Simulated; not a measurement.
Reactions of `[AlH2][SiH2]CS[SiH3]`.

Gas-phase electronic energies from the program, PBE0-D4/def2-TZVP geometries. CBS: MP2 limit from def2 TZ/QZ plus the TZ coupled-cluster correction, frozen cores. This one scheme is used for every species. DFT in def2-TZVPP. Each species was taken in one conformer, which may not be the lowest. Close contacts that the SMILES don't draw, and that count in the energies: S···Al 2.52 Å in `[AlH2][SiH2]CS[SiH3]`; O···B 1.68 Å in `BCO`.

| reaction | MP2/CBS(def2) (kcal/mol) | r2SCAN-D4 (kcal/mol) | ωB97X-V (kcal/mol) | CCSD/CBS(def2) (kcal/mol) | CCSD(T)/CBS(def2) (kcal/mol) |
| --- | --- | --- | --- | --- | --- |
| `[AlH2][SiH2]CS[SiH3]` + `BCO` → `BCO[SiH2][AlH2]` + `CS[SiH3]` | -6.8 | -7.0 | -9.6 | -11.5 | -8.5 |
| `[AlH2][SiH2]CS[SiH3]` + PH₃ → `[AlH2][SiH2]P` + `CS[SiH3]` | 3.6 | 2.5 | 2.4 | 1.5 | 2.7 |
| `[AlH2][SiH2]CS[SiH3]` + `BC[SiH3]` → `[AlH2][SiH2]BC[SiH3]` + `CS[SiH3]` | 10.5 | 7.0 | 8.1 | 7.6 | 8.3 |
| `[AlH2][SiH2]CS[SiH3]` + CH₃OH → `COCS[SiH3]` + `[AlH2][SiH3]` | 24.9 | 21.4 | 20.1 | 21.6 | 22.6 |
| `[AlH2][SiH2]CS[SiH3]` + HCl → `[SiH3]SC[SiH2]Cl` + `[AlH3]` | -14.5 | -10.8 | -13.1 | -13.9 | -12.4 |
| `[AlH2][SiH2]CS[SiH3]` + H₂O → `O[SiH2][AlH2]` + `CS[SiH3]` | -7.5 | -8.7 | -10.5 | -10.8 | -8.6 |
| `[AlH2][SiH2]CS[SiH3]` + H₂ → `CS[SiH3]` + `[AlH2][SiH3]` | 6.2 | 4.2 | 1.8 | 0.8 | 3.4 |

Largest T1 diagnostic: 0.014, for `[AlH2][SiH2]BC[SiH3]`.

Wall-clock times of runs on species here (2 to 15 atoms): PBE0-D4/def2-TZVPP single point (17 runs), 0.05 to 7.5 s each; PBE0-D4/def2-TZVP vibrational analysis (12 runs), 0.15 s to 1.9 min each. They ran on 2 to 4 threads of various AMD EPYC, Arm Neoverse and Intel Xeon processors (where recorded). Some hosts were shared, so the times are rough. The program was a development build.
